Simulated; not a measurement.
A set of 12 reactions (ligand exchange), with CCSD(T)/CBS values in kJ/mol:

```
                                                                                         reaction      ΔE
                                                    `C[CH2][Mg][Br]` + H–F → `[F][Mg][Br]` + `CC`  -200.1
                                                `CBO[SiH](N)F` + `CNC` → `CBN(C)C` + `N[SiH](O)F`   -14.1
                              `B[SiH](F)[SiH2]N` + `[SH][GeH3]` → `N[SiH2][S][GeH3]` + `B[SiH2]F`   -84.6
                              `C[SiH](F)[SiH2]N` + `[SH][GeH3]` → `N[SiH2][S][GeH3]` + `C[SiH2]F`   -92.8
                                         `CO[SiH2][AlH][CH3]` + H₂S → `CO[SiH2]S` + `[CH3][AlH2]`   -70.7
`[SiH3][SiH2][N]1[CH2][AlH]1` + `N=C[O][AlH2]` → `[AlH2][O]/C=N\[SiH3]` + `[SiH3][N]1[CH2][AlH]1`   -45.0
                `[CH3][AlH][SiH2]S[SiH3]` + `OC[SiH2]O` → `OC[SiH2]O[SiH3]` + `[CH3][AlH][SiH2]S`   -28.5
                                              `FC(F)(F)B(Cl)Cl` + `CCO` → `CCOB(Cl)Cl` + `FC(F)F`  -168.1
                              `[AlH2][NH][SiH3]` + `[SiH3][SeH]` → `[AlH2][Se][SiH3]` + `N[SiH3]`   -25.1
                            `B[SiH](Cl)BN` + `[SiH3][GaH][SH]` → `B[S][GaH][SiH3]` + `NB[SiH2]Cl`   -91.6
                                                 `FC#C[TeH]` + `N[AsH2]` → `N[AsH][TeH]` + `C#CF`   -92.7
                                             `CB(C)[SiH2]Cl` + `C[SeH]` → `C[Se][SiH2]Cl` + `CBC`   -82.5
```

Isolated molecules relaxed with PBE0-D4/def2-TZVP; ΔE leaves out vibrations. CCSD(T)/CBS is the MP2 limit (def2-TZVPP, def2-QZVPP) plus CCSD(T) − MP2 in def2-TZVPP, frozen cores. This one scheme is used for every species. Functionals use def2-TZVPP. B3LYP here is the variant with VWN-RPA as its local correlation; programs differ in this. Elements past krypton have def2 core potentials. For As, Br, Ga, Ge, Mg, Se, Te outer-core shells are correlated without core-valence functions, which leaves a few kJ/mol of doubt a bond. Scalar relativity is left out up to krypton. Each species was taken in one conformer, which may not be the lowest. Close contacts that the SMILES don't draw, and that count in the energies: H···Al 1.98 Å in `[CH3][AlH][SiH2]S[SiH3]`.

Question: Give the mean, mean absolute and largest difference (level minus CCSD(T)/CBS, kJ/mol) for: PBE-D4, PBE0-D4, B3LYP-D4, PBE, r2SCAN, PBE0, HF/def2-TZVPP, MP2/def2-TZVPP, SCS-MP2/def2-TZVPP, CCSD(T)/def2-TZVPP, SCS-MP2/def2-QZVPP, HF/CBS(def2), MP2/CBS(def2), CCSD/CBS(def2). (Best estimate.)

Answer: The calculation gave: 
```json
{"level": "PBE-D4", "mean": "8.9", "mean absolute": "11.0", "largest": "24.8"}
{"level": "PBE0-D4", "mean": "5.3", "mean absolute": "6.9", "largest": "16.7"}
{"level": "B3LYP-D4", "mean": "1.0", "mean absolute": "4.9", "largest": "9.3"}
{"level": "PBE", "mean": "8.8", "mean absolute": "10.0", "largest": "21.3"}
{"level": "r2SCAN", "mean": "1.7", "mean absolute": "4.5", "largest": "-12.1"}
{"level": "PBE0", "mean": "5.1", "mean absolute": "6.4", "largest": "13.5"}
{"level": "HF/def2-TZVPP", "mean": "-8.1", "mean absolute": "13.7", "largest": "-50.4"}
{"level": "MP2/def2-TZVPP", "mean": "-4.6", "mean absolute": "5.9", "largest": "-10.4"}
{"level": "SCS-MP2/def2-TZVPP", "mean": "-3.8", "mean absolute": "6.8", "largest": "-12.3"}
{"level": "CCSD(T)/def2-TZVPP", "mean": "1.9", "mean absolute": "3.1", "largest": "9.7"}
{"level": "SCS-MP2/def2-QZVPP", "mean": "-5.0", "mean absolute": "7.0", "largest": "-12.2"}
{"level": "HF/CBS(def2)", "mean": "-8.7", "mean absolute": "15.0", "largest": "-52.9"}
{"level": "MP2/CBS(def2)", "mean": "-6.5", "mean absolute": "7.3", "largest": "-11.8"}
{"level": "CCSD/CBS(def2)", "mean": "-0.7", "mean absolute": "2.1", "largest": "-8.9"}
```

The largest T1 diagnostic in the set is 0.015, for `N=C[O][AlH2]` (customary mark 0.02).

CCSD(T)/CBS is a level of theory with its own doubt, and the functionals carry their triple-zeta basis error, so these figures describe this set and don't rank the functionals.

Wall times of runs on species here (2 to 15 atoms): PBE-D4/def2-TZVPP single point (46 runs), 0.2 to 13 s each on 2 to 4 threads, plus one NVIDIA H100 GPU for one of the runs; PBE0-D4/def2-TZVPP single point (46 runs), 0.15 to 39 s each on 2 to 4 threads, plus one NVIDIA H100 GPU for one of the runs; CCSD(T)/def2-QZVPP single point (10 runs), 0.75 s to 6.2 min each on 2 to 4 threads, plus one NVIDIA H100 GPU for 4 of the runs; MP2/def2-QZVPP single point (36 runs), 3.9 to 70 s each on 2 to 4 threads, plus one NVIDIA H100 GPU for 4 of the runs; CCSD(T)/def2-TZVPP single point (46 runs), 0.25 s to 17 min each on 2 to 4 threads, plus one NVIDIA H100 GPU for 7 of the runs; PBE0-D4/def2-TZVP vibrational analysis (37 runs), 1.2 s to 6.4 min each on 2 to 4 threads, plus one NVIDIA H100 GPU for 3 of the runs. They ran on various AMD EPYC, Arm Neoverse and Intel Xeon processors (where recorded). Some hosts and some GPUs were shared, and the program was a development build.
